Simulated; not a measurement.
Reactions of BH7O2Si2, SMILES `OB([SiH3])O[SiH3]`.

Calculated with an electronic-structure code (gas phase, PBE0-D4/def2-TZVP geometries, no zero-point term in ΔE). CCSD(T)/CBS is the MP2 limit (def2-TZVPP, def2-QZVPP) plus CCSD(T) − MP2 in def2-TZVPP, frozen cores. This one scheme is used for every species. DFT in def2-TZVPP. Open shells (•) are unrestricted, without spin–orbit coupling. For Br, Ge outer-core shells are correlated without core-valence functions, which leaves a few kJ/mol of doubt a bond. Scalar relativity is left out up to krypton. Each species was taken in one conformer, which may not be the lowest.

```json
{"reaction": "`OB([SiH3])O[SiH3]` + H₂O → `OB(O)[SiH3]` + `O[SiH3]`", "CCSD(T)/CBS(def2) (kJ/mol)": "18"}
{"reaction": "`OB([SiH3])O[SiH3]` + HBr → `OB(Br)O[SiH3]` + SiH₄", "CCSD(T)/CBS(def2) (kJ/mol)": "-101"}
{"reaction": "`OB([SiH3])O[SiH3]` + `O[SiH3]` → `OB(O[SiH3])O[SiH3]` + SiH₄", "CCSD(T)/CBS(def2) (kJ/mol)": "-139"}
{"reaction": "`OB([SiH3])O[SiH3]` + H–F → `OB(F)[SiH3]` + `O[SiH3]`", "CCSD(T)/CBS(def2) (kJ/mol)": "?"}
{"reaction": "`OB([SiH3])O[SiH3]` + `C[SiH2][AlH][OH]` → `C[SiH2][AlH][O][SiH3]` + `OB(O)[SiH3]`", "CCSD(T)/CBS(def2) (kJ/mol)": "?"}
{"reaction": "`OB([SiH3])O[SiH3]` → `O[B]O[SiH3]`• + `[SiH3]`•", "CCSD(T)/CBS(def2) (kJ/mol)": "376"}
{"reaction": "`OB([SiH3])O[SiH3]` + `[OH][GeH]([F])[SH]` → `[OH][GeH]([F])[S][SiH3]` + `OB(O)[SiH3]`", "CCSD(T)/CBS(def2) (kJ/mol)": "37"}
{"reaction": "`OB([SiH3])O[SiH3]` → `OB(O)[SiH3]` + `[SiH2]`", "CCSD(T)/CBS(def2) (kJ/mol)": "336"}
{"reaction": "`OB([SiH3])O[SiH3]` + H₂ → `OB[SiH3]` + `O[SiH3]`", "CCSD(T)/CBS(def2) (kJ/mol)": "122"}
{"reaction": "`OB([SiH3])O[SiH3]` + HCl → `OB([SiH3])Cl` + `O[SiH3]`", "CCSD(T)/CBS(def2) (kJ/mol)": "?"}
```

(1) Fill in the missing values. (Estimate.)

Largest T1 diagnostic: 0.015, for `O[B]O[SiH3]`•.

## Answers

(1) The program gave: `OB([SiH3])O[SiH3]` + H–F → `OB(F)[SiH3]` + `O[SiH3]`: -5.6 kJ/mol; `OB([SiH3])O[SiH3]` + `C[SiH2][AlH][OH]` → `C[SiH2][AlH][O][SiH3]` + `OB(O)[SiH3]`: -7.8 kJ/mol; `OB([SiH3])O[SiH3]` + HCl → `OB([SiH3])Cl` + `O[SiH3]`: +38.9 kJ/mol.

Wall-clock times of runs on species here (2 to 11 atoms): CCSD(T)/def2-QZVPP single point (9 runs), 0.15 to 32 s each on 2 threads, plus one NVIDIA H100 GPU for one of the runs; PBE0-D4/def2-TZVP vibrational analysis (17 runs), 0.15 s to 2.8 min each on 2 threads, plus one NVIDIA H100 GPU for one of the runs. They ran on various AMD EPYC, Arm Neoverse and Intel Xeon processors (where recorded). Some hosts and some GPUs were shared, and the program was a development build.
